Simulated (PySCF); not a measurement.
The vertical singlet excitations below were computed for one of the candidates. Method: TDDFT PBE0/def2-SVPD, vertical, gas phase, core orbitals frozen in the response in PySCF 2.14.0, density-fitted response routines. Geometries: GFN2-xTB, one conformer each.

| state | ν̃ (cm⁻¹) | f | main configurations (H = HOMO, L = LUMO) |
| --- | --- | --- | --- |
| S1 | 47150 | 0.016 | H→L (94%) |
| S2 | 52040 | 0.0015 | H-1→L (75%), H→L+1 (14%) |
| S3 | 52340 | 0.0068 | H→L+1 (76%), H-1→L (16%) |
| S4 | 54960 | 0.0087 | H→L+2 (74%), H-2→L (12%) |
| S5 | 55680 | 0.070 | H-2→L (75%), H→L+2 (15%) |
| S6 | 57030 | 0.0050 | H-1→L+1 (88%) |
| S7 | 57210 | 0.0083 | H→L+3 (82%), H→L+4 (10%) |
| S8 | 58710 | 0.034 | H→L+4 (69%), H-3→L (12%), H→L+3 (10%) |

**Question.** Which structure fits? All have the formula C5H12Si2.
A. `C=C[Si@@H]1C[SiH2][C@H]1C`
B. `C1[SiH2]C(C2CC2)[SiH2]1`
C. `C#C[C@@H]([SiH3])[C@H](C)[SiH3]`

**Answer.** B. Its S1 lies at 5.85 eV; the nearest of the others has S1 at 5.34 eV. S1 is HOMO→LUMO (94%). Löwdin shares by element: HOMO carbon 55% or more, silicon 14% or more (atoms not listed hold the other 31%); LUMO silicon 38%, carbon 21% or more (atoms not listed hold the other 41%). At the same level the other candidates give, for their lowest levels:
- `C#C[C@@H]([SiH3])[C@H](C)[SiH3]`: 6.37 eV (f 0.002); 6.58 eV (f 0.039); 6.63 eV (f 0.009); 6.75 eV (f 0.002); 7.08 eV (f 0.076); T1 5.28 eV; HOMO -7.30, LUMO 0.29 eV
- `C=C[Si@@H]1C[SiH2][C@H]1C`: 5.34 eV (f 0.014); 5.91 eV (f 0.136); 6.08 eV (f 0.049); 6.44 eV (f 0.006); 6.58 eV (f 0.001); T1 4.08 eV; HOMO -7.31, LUMO -0.80 eV

The values belong to the conformer `[CH2:1]1[SiH2:2][CH:3]([CH:4]2[CH2:5][CH2:6]2)[SiH2:7]1`: Si2–C3–C4–C5 32°.
Triplets come from the Tamm–Dancoff approximation.

Timing: 3 timed runs behind this (TDDFT PBE0/def2-SVPD; inputs of 19 atoms) needed 62 to 91 s of wall time each, on one thread of Arm Neoverse N1 or Intel Xeon at 2.7 GHz. The hosts were shared with other jobs, which can slow a run.
